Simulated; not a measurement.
Two members of one family (Series CuX(AsMe3)), computed with an electronic-structure code in the gas phase. The two geometries come from different levels. A negative affinity means that the extra electron isn't bound at that geometry and level; within about 0.2 eV of zero the sign isn't settled. Binding counts from free atoms in the multiplicity of their measured ground term, without zero-point energy. Names give formal oxidation states. A dash marks a value that wasn't run or was left out as unsound. The structures are stationary points that may keep the symmetry of their start. Remarks come from the PBE and PBE0 runs and from stability tests at other levels; not every state was tested. A HOMO above zero means that the electron is unbound at that level and held by the basis, or that self-interaction error raises the level; the energy of removing that electron tells which. HOMO above LUMO (over both spins in singlets and doublets, within one spin in higher multiplets; at PBE or PBE0), or a gap under 0.15 eV within one spin, warns that the state may not be the lowest or that an electron is smeared out.

First: Cu(AsMe3)H (singlet, charge 0, PBE-D4/def2-SVP geometry).

```csv
atom,x (Å),y (Å),z (Å)
Cu1,-2.122,-1.695,-0.121
As2,-0.318,-0.259,-0.019
C3,0.658,0.092,-1.687
C4,-0.668,1.578,0.583
C5,1.168,-0.748,1.169
H6,1.494,0.796,-1.512
H7,-0.040,0.518,-2.432
H8,1.053,-0.864,-2.084
H9,-1.405,2.048,-0.097
H10,-1.101,1.549,1.602
H11,0.265,2.174,0.591
H12,0.788,-0.842,2.205
H13,1.578,-1.727,0.854
H14,1.967,0.019,1.134
H15,-3.318,-2.638,-0.186
```

| level | HOMO (eV) | LUMO (eV) | gap (eV) | vertical EA (eV) | binding per atom (eV) |
| --- | --- | --- | --- | --- | --- |
| PBE-D4/def2-SVP | -4.44 | -0.52 | 3.91 | – | 3.58 |
| PBE-D4/def2-TZVPD | -4.71 | -1.21 | 3.50 | -0.51 | 3.55 |
| PBE0-D4/def2-SVP | -5.52 | 0.30 | 5.82 | – | 3.52 |
| PBE0-D4/def2-TZVPD | -5.76 | -0.49 | 5.27 | -0.65 | 3.49 |
| LC-ωPBE/def2-TZVP | -8.43 | 2.12 | 10.55 | – | 3.46 |

Metal–donor distances: 1 × As 2.31 Å, 1 × H 1.52 Å. Remarks: HOMO above zero (-1 doublet), gap within one spin near zero at PBE or PBE0 (-1 doublet).

Second: Cu(AsMe3)(CN) (singlet, charge 0, r2SCAN-D4/def2-SVP geometry).

```xyz
16

Cu    1.4535   -0.1667    1.7590
As    0.0065   -0.0003    0.0114
C    -1.8897   -0.1466    0.4255
C     0.0511    1.6597   -1.0049
C     0.1939   -1.3233   -1.4035
H    -2.4921   -0.0524   -0.4902
H    -2.1692    0.6468    1.1343
H    -2.0849   -1.1196    0.8976
H    -0.1773    2.5023   -0.3362
H     1.0592    1.8056   -1.4192
H    -0.6837    1.6291   -1.8236
H     1.2054   -1.2589   -1.8294
H     0.0567   -2.3294   -0.9821
H    -0.5506   -1.1499   -2.1953
C     2.6367   -0.3043    3.1798
N     3.3845   -0.3920    4.0768
```

Problem. What does the change do? Estimate second minus first.

Solution. 
```
             level  Δ HOMO (eV)  Δ LUMO (eV)  Δ gap (eV)  Δ vertical EA (eV)  Δ binding per atom (eV)
   PBE-D4/def2-SVP        -1.06        -0.58        0.48                   –                     0.45
 PBE-D4/def2-TZVPD        -1.13        -0.51        0.61                0.42                     0.44
  PBE0-D4/def2-SVP        -1.46        -0.57        0.89                   –                     0.41
PBE0-D4/def2-TZVPD        -1.51        -0.47        1.03                0.41                     0.41
 LC-ωPBE/def2-TZVP        -1.64        -0.60        1.04                   –                     0.41
```

Metal–donor distances: 1 × As 2.28 Å, 1 × C 1.85 Å. Remarks: HOMO above zero (-1 doublet), gap within one spin near zero at PBE or PBE0 (-1 doublet).

Time and hardware: 19 timed runs behind this (inputs of 15 to 16 atoms) took 1.6 s to 3.1 min of wall time each (median 6 s), on 2 to 4 threads of AMD EPYC 7R13 or Intel Xeon at 2.6 GHz, plus one NVIDIA H100 GPU for 8 of the runs. Among them: LC-wPBE/def2-TZVP single point (3 runs, 15 to 16 atoms), 3.3 to 7.5 s each on 2 to 4 threads, plus one NVIDIA H100 GPU for 2 of the runs; PBE-D4/def2-SVP single point (2 runs, 15 to 16 atoms), 1.6 to 5.5 s each on 2 to 4 threads; PBE0-D4/def2-SVP single point (2 runs, 15 to 16 atoms), 2.6 to 9 s each on 2 to 4 threads; PBE-D4/def2-TZVPD single point (4 runs, 15 to 16 atoms), 2.5 to 26 s each on 2 to 4 threads, plus one NVIDIA H100 GPU for 2 of the runs; PBE0-D4/def2-TZVPD single point (4 runs, 15 to 16 atoms), 2.8 s to 3.1 min each on 2 to 4 threads, plus one NVIDIA H100 GPU for 2 of the runs; r2SCAN-D4/def2-SVP relaxation (16 atoms), 12 s on one NVIDIA H100 GPU, with 2 threads. Launch command of the longest: `dft run in.yaml --threads 4 --pin off --events-out ev --progress --plain --max-ram 4787MiB`. This isn't a like-for-like benchmark. The hosts and some GPUs were shared with other jobs. The program was a development build.
